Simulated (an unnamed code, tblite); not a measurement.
Removing and adding an electron: NbSe(OEt)3 (C₆H₁₅NbO₃Se). Total charge 0; singlet. Geometry: r2SCAN-D4/def2-SVP. The unnamed code, gas phase; energy differences of separate SCF runs; the oxidised species was run as a doublet alone; the reduced species was run as a doublet alone.

```xyz
26

Nb   -0.047   -0.091    0.004
Se    0.836    2.031   -0.237
O    -0.665   -0.301    1.764
C    -0.879    0.273    3.039
C    -1.889    1.401    2.974
H    -1.230   -0.533    3.709
H     0.087    0.637    3.433
H    -2.051    1.830    3.975
H    -1.527    2.200    2.307
H    -2.856    1.036    2.592
O     1.298   -1.350   -0.360
C     2.657   -1.588   -0.668
C     3.561   -1.187    0.480
H     2.762   -2.664   -0.895
H     2.919   -1.027   -1.584
H     4.614   -1.389    0.229
H     3.455   -0.111    0.692
H     3.307   -1.751    1.391
O    -1.467   -0.300   -1.205
C    -2.230    0.250   -2.261
C    -1.392    0.426   -3.512
H    -3.079   -0.432   -2.447
H    -2.646    1.220   -1.932
H    -2.003    0.846   -4.327
H    -0.554    1.113   -3.317
H    -0.985   -0.541   -3.846
```

In the def2 sets Nb takes a core potential; there is no spin–orbit coupling. The xTB rows come from tblite. HOMO above LUMO, or a gap near zero within one spin, warns that the state may not be the lowest or that an electron is smeared out.

```json
{"level": "GFN1-xTB", "−HOMO (eV)": "9.94", "vertical IE (eV)": "12.64", "−LUMO (eV)": "7.87", "vertical EA (eV)": "5.35", "HOMO–LUMO gap (eV)": "2.08", "IE − EA (eV)": "7.29", "remarks": "–"}
{"level": "GFN2-xTB", "−HOMO (eV)": "10.53", "vertical IE (eV)": "12.82", "−LUMO (eV)": "7.47", "vertical EA (eV)": "5.14", "HOMO–LUMO gap (eV)": "3.05", "IE − EA (eV)": "7.68", "remarks": "–"}
{"level": "PBE-D4/def2-SVP", "−HOMO (eV)": "5.60", "vertical IE (eV)": "–", "−LUMO (eV)": "1.93", "vertical EA (eV)": "-0.62", "HOMO–LUMO gap (eV)": "3.67", "IE − EA (eV)": "–", "remarks": "HOMO above zero (-1 doublet), gap within one spin near zero (-1 doublet)"}
{"level": "PBE0-D4/def2-SVP", "−HOMO (eV)": "6.71", "vertical IE (eV)": "8.49", "−LUMO (eV)": "1.26", "vertical EA (eV)": "-0.25", "HOMO–LUMO gap (eV)": "5.45", "IE − EA (eV)": "8.74", "remarks": "HOMO above zero (-1 doublet)"}
```

Run but left out: PBE-D4/def2-SVP (charge +1 doublet: an occupied level 0.02 eV above an empty one).   A HOMO above zero means that the electron is unbound at that level or that self-interaction error raises the level; the energy of removing that electron tells which. Raw xTB energy differences between charge states are shifted by several eV; the methods need an empirical correction for them. Sets without diffuse functions give affinities that are too small. A negative affinity means that the extra electron isn't bound; its size then hangs on the basis.

Wall times with 26 atoms in the input: PBE-D4/def2-SVP single point in the unnamed code (2 runs), 6.5 to 36 s each on 4 threads; PBE0-D4/def2-SVP single point in the unnamed code (3 runs), 13 to 67 s each on 4 threads. They ran on Arm Neoverse V2. The hosts were shared with other jobs. The unnamed code was a development build.
